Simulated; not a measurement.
The radon ion Rn72+, configuration [Ne] 3s2 3p2.

Method: Dirac Kohn-Sham, relativistic LDA (MacDonald-Vosko exchange, VWN5 correlation), spin-unpolarised, spherical densities, finite nucleus; open shells fill j = l - 1/2 first; Fermi nuclear charge, rms radius 5.6915 fm; computed with a radial shooting solver on a logarithmic mesh with Libxc functionals.

Energy parts (eV):
part                       energy
total                  -461249.96
kinetic                 570725.76
electron-nucleus      -1065491.77
Hartree                  37185.07
exchange-correlation     -3669.01

Orbitals (lengths in bohr, moments of r in powers of bohr):
orbital  occ.  eigenvalue (eV)       <r^4>  <1/r>  small-component weight
1s1/2       2        -104169.0   2.831e-07  108.6                1.08e-01
2s1/2       2        -24047.21  0.00003754  27.43                2.57e-02
2p1/2       2        -23479.58  0.00002166  27.32                2.57e-02
2p3/2       4        -20702.60  0.00003620  21.28                2.25e-02
3s1/2       2        -9743.827    0.001020  10.93                1.02e-02
3p1/2       2        -9537.676   0.0008350  10.84                1.01e-02
3p3/2       0        -8783.020    0.001164  9.172                9.23e-03

The highest occupied level is 3p1/2 at -9537.7 eV. The density falls to 0.001 e/bohr^3 at r = 0.46 bohr. For comparison, the ionisation energy in NIST's Atomic Spectra Database is 9610 eV (theoretical). In exact Kohn-Sham theory the highest level is minus the ionisation energy, but local and semilocal functionals leave it too shallow, through self-interaction and a potential that decays too fast; potentials with the right tail come closer.

Beside tabulated values, note that spin-unpolarised runs miss the spin-polarisation part of the exchange energy of open shells.

The run behind this took 0.05 s on one thread (processor not recorded).
